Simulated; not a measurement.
All-electron atom: the chromium ion Cr2+ in [Ne] 3s2 3p5 3d4 4f1 (not the ground configuration). Calculated with a radial shooting solver on a logarithmic mesh with Libxc functionals: scalar-relativistic Kohn-Sham, LDA (Slater exchange, Perdew-Wang correlation), spin-polarised, spherical densities, point nucleus; open shells are filled with parallel spins first.

Normalised radial functions P(r) = r R(r), r in bohr:

| r | 3s down | 3d up | 4s up |
|---|---|---|---|
| 0.005749 | 0.1358 | 0.0000 | 0.0521 |
| 0.006639 | 0.1530 | 0.0000 | 0.0587 |
| 0.007668 | 0.1718 | 0.0001 | 0.0659 |
| 0.008855 | 0.1921 | 0.0001 | 0.0737 |
| 0.01023 | 0.2137 | 0.0001 | 0.0819 |
| 0.01181 | 0.2363 | 0.0002 | 0.0906 |
| 0.01364 | 0.2595 | 0.0003 | 0.0995 |
| 0.01575 | 0.2826 | 0.0004 | 0.1083 |
| 0.01819 | 0.3047 | 0.0006 | 0.1168 |
| 0.02101 | 0.3247 | 0.0009 | 0.1245 |
| 0.02426 | 0.3409 | 0.0014 | 0.1307 |
| 0.02802 | 0.3516 | 0.0021 | 0.1347 |
| 0.03236 | 0.3543 | 0.0031 | 0.1357 |
| 0.03738 | 0.3466 | 0.0046 | 0.1326 |
| 0.04317 | 0.3256 | 0.0067 | 0.1245 |
| 0.04985 | 0.2886 | 0.0098 | 0.1101 |
| 0.05757 | 0.2331 | 0.0143 | 0.0887 |
| 0.06649 | 0.1575 | 0.0206 | 0.0595 |
| 0.07679 | 0.0616 | 0.0295 | 0.0225 |
| 0.08868 | -0.0528 | 0.0418 | -0.0216 |
| 0.1024 | -0.1810 | 0.0587 | -0.0708 |
| 0.1183 | -0.3147 | 0.0813 | -0.1221 |
| 0.1366 | -0.4422 | 0.1112 | -0.1705 |
| 0.1578 | -0.5479 | 0.1499 | -0.2100 |
| 0.1822 | -0.6144 | 0.1988 | -0.2337 |
| 0.2087 | -0.6250 | 0.2554 | -0.2350 |
| 0.2411 | -0.5669 | 0.3269 | -0.2086 |
| 0.2784 | -0.4293 | 0.4098 | -0.1507 |
| 0.3215 | -0.2143 | 0.5023 | -0.0627 |
| 0.3713 | 0.0631 | 0.6007 | 0.0483 |
| 0.4288 | 0.3745 | 0.6995 | 0.1686 |
| 0.4952 | 0.6809 | 0.7915 | 0.2793 |
| 0.5719 | 0.9400 | 0.8684 | 0.3585 |
| 0.6605 | 1.1146 | 0.9216 | 0.3860 |
| 0.7628 | 1.1816 | 0.9441 | 0.3475 |
| 0.881 | 1.1386 | 0.9321 | 0.2396 |
| 1.017 | 1.0043 | 0.8857 | 0.0715 |
| 1.175 | 0.8121 | 0.8086 | -0.1354 |
| 1.357 | 0.6007 | 0.7070 | -0.3512 |
| 1.567 | 0.4042 | 0.5895 | -0.5420 |
| 1.81 | 0.2454 | 0.4657 | -0.6773 |
| 2.09 | 0.1328 | 0.3459 | -0.7365 |
| 2.414 | 0.0632 | 0.2395 | -0.7150 |
| 2.788 | 0.0260 | 0.1531 | -0.6261 |
| 3.22 | 0.0091 | 0.0894 | -0.4957 |
| 3.718 | 0.0026 | 0.0471 | -0.3534 |
| 4.294 | 0.0006 | 0.0221 | -0.2245 |
| 4.959 | 0.0001 | 0.0090 | -0.1253 |
| 5.727 | 0.0000 | 0.0031 | -0.0602 |
| 6.615 | 0.0000 | 0.0009 | -0.0244 |
| 7.639 | 0.0000 | 0.0002 | -0.0081 |
| 8.822 | 0.0000 | 0.0000 | -0.0021 |
| 10.19 | 0.0000 | 0.0000 | -0.0004 |
| 11.77 | 0.0000 | 0.0000 | -0.0001 |
| 13.59 | 0.0000 | 0.0000 | 0.0000 |
| 15.69 | 0.0000 | 0.0000 | 0.0000 |
| 18.12 | 0.0000 | 0.0000 | 0.0000 |

3s down: eigenvalue -104.13 eV, 2 radial nodes at r = 0.0832, 0.360 bohr, <r> = 0.892 bohr, 90 % of the charge inside 1.33 bohr. 3d up: eigenvalue -36.794 eV, 0 radial nodes, <r> = 1.08 bohr, 90 % of the charge inside 1.80 bohr. 4s up (empty): eigenvalue -25.166 eV, 3 radial nodes at r = 0.0829, 0.350, 1.07 bohr, <r> = 2.43 bohr, 90 % of the charge inside 3.55 bohr.

The run behind this took 0.12 s of wall time on one thread (processor not recorded).
